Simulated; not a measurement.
Rn10+, configuration [Xe] 4f14 5d8.

All-electron calculation, scalar-relativistic Kohn-Sham, BLYP, spin-polarised, spherical densities, finite nucleus; open shells are filled with parallel spins first (spin-orbit coupling, left out, can overturn this in heavy ions); Fermi nuclear charge, rms radius 5.6915 fm. Program: a radial shooting solver on a logarithmic mesh with Libxc functionals.

Energy parts (eV):
total: -640045.74
kinetic: 733509.07
electron-nucleus: -1593689.66
Hartree: 231434.60
exchange-correlation: -11299.76

Orbitals (lengths in bohr, moments of r in powers of bohr; r(max) is where P^2 peaks; r(90%) holds 90 % of the orbital's charge):
1s up: occ. 1; eigenvalue (eV) -98716.82; r(max) 0.009128; r(90%) 0.0277; <r^4> 2.784e-07; <r^2> 0.0003153
1s down: occ. 1; eigenvalue (eV) -98716.82; r(max) 0.009128; r(90%) 0.0277; <r^4> 2.784e-07; <r^2> 0.0003153
2s up: occ. 1; eigenvalue (eV) -18105.20; r(max) 0.05342; r(90%) 0.0985; <r^4> 0.00003935; <r^2> 0.004752
2s down: occ. 1; eigenvalue (eV) -18104.87; r(max) 0.05342; r(90%) 0.0985; <r^4> 0.00003935; <r^2> 0.004752
2p up: occ. 3; eigenvalue (eV) -15383.51; r(max) 0.04490; r(90%) 0.0947; <r^4> 0.00003374; <r^2> 0.004118
2p down: occ. 3; eigenvalue (eV) -15383.23; r(max) 0.04490; r(90%) 0.0947; <r^4> 0.00003374; <r^2> 0.004118
3s up: occ. 1; eigenvalue (eV) -4556.216; r(max) 0.1508; r(90%) 0.239; <r^4> 0.001399; <r^2> 0.03048
3s down: occ. 1; eigenvalue (eV) -4556.077; r(max) 0.1508; r(90%) 0.239; <r^4> 0.001399; <r^2> 0.03047
3p up: occ. 3; eigenvalue (eV) -3786.210; r(max) 0.1519; r(90%) 0.248; <r^4> 0.001598; <r^2> 0.03195
3p down: occ. 3; eigenvalue (eV) -3786.057; r(max) 0.1519; r(90%) 0.248; <r^4> 0.001598; <r^2> 0.03195
3d up: occ. 5; eigenvalue (eV) -3046.702; r(max) 0.1239; r(90%) 0.233; <r^4> 0.001227; <r^2> 0.02650
3d down: occ. 5; eigenvalue (eV) -3046.455; r(max) 0.1239; r(90%) 0.233; <r^4> 0.001227; <r^2> 0.02650
4s up: occ. 1; eigenvalue (eV) -1201.973; r(max) 0.3374; r(90%) 0.510; <r^4> 0.02950; <r^2> 0.1434
4s down: occ. 1; eigenvalue (eV) -1201.657; r(max) 0.3374; r(90%) 0.510; <r^4> 0.02950; <r^2> 0.1434
4p up: occ. 3; eigenvalue (eV) -949.5735; r(max) 0.3575; r(90%) 0.552; <r^4> 0.03998; <r^2> 0.1652
4p down: occ. 3; eigenvalue (eV) -949.2775; r(max) 0.3575; r(90%) 0.551; <r^4> 0.03996; <r^2> 0.1651
4d up: occ. 5; eigenvalue (eV) -671.8202; r(max) 0.3619; r(90%) 0.591; <r^4> 0.05192; <r^2> 0.1827
4d down: occ. 5; eigenvalue (eV) -671.4753; r(max) 0.3619; r(90%) 0.591; <r^4> 0.05182; <r^2> 0.1826
4f up: occ. 7; eigenvalue (eV) -369.0507; r(max) 0.3202; r(90%) 0.636; <r^4> 0.07011; <r^2> 0.1946
4f down: occ. 7; eigenvalue (eV) -368.6492; r(max) 0.3202; r(90%) 0.635; <r^4> 0.06964; <r^2> 0.1941
5s up: occ. 1; eigenvalue (eV) -350.4232; r(max) 0.7168; r(90%) 1.07; <r^4> 0.5855; <r^2> 0.6460
5s down: occ. 1; eigenvalue (eV) -348.7628; r(max) 0.7157; r(90%) 1.07; <r^4> 0.5827; <r^2> 0.6442
5p up: occ. 3; eigenvalue (eV) -275.0094; r(max) 0.7941; r(90%) 1.21; <r^4> 0.9384; <r^2> 0.8123
5p down: occ. 3; eigenvalue (eV) -273.0950; r(max) 0.7929; r(90%) 1.21; <r^4> 0.9368; <r^2> 0.8110
5d up: occ. 5; eigenvalue (eV) -189.3656; r(max) 0.9106; r(90%) 1.45; <r^4> 1.893; <r^2> 1.134
5d down: occ. 3; eigenvalue (eV) -187.3542; r(max) 0.9097; r(90%) 1.45; <r^4> 1.910; <r^2> 1.137

The highest occupied level is 5d down at -187.35 eV. Summed over all electrons, <r^2> = 21.62 bohr^2, which gives a Langevin (diamagnetic) susceptibility term of -17.1 x 10^-6 cm^3/mol. The electron density at the nucleus is 4.095e+06 e/bohr^3 (large components only). For comparison, the ionisation energy in NIST's Atomic Spectra Database is 195 eV (theoretical). In exact Kohn-Sham theory the highest level is minus the ionisation energy, but local and semilocal functionals leave it too shallow, through self-interaction and a potential that decays too fast; potentials with the right tail come closer. Spin moment in Bohr magnetons: 2. The density falls to 0.001 e/bohr^3 at r = 2.33 bohr. The spin density at the nucleus is -22.17 e/bohr^3 (1s -0.51, 2s -4.52, 3s 0.20, 4s 4.63, 5s -21.96).

The calculation behind this took 0.26 s on one thread (processor not recorded).
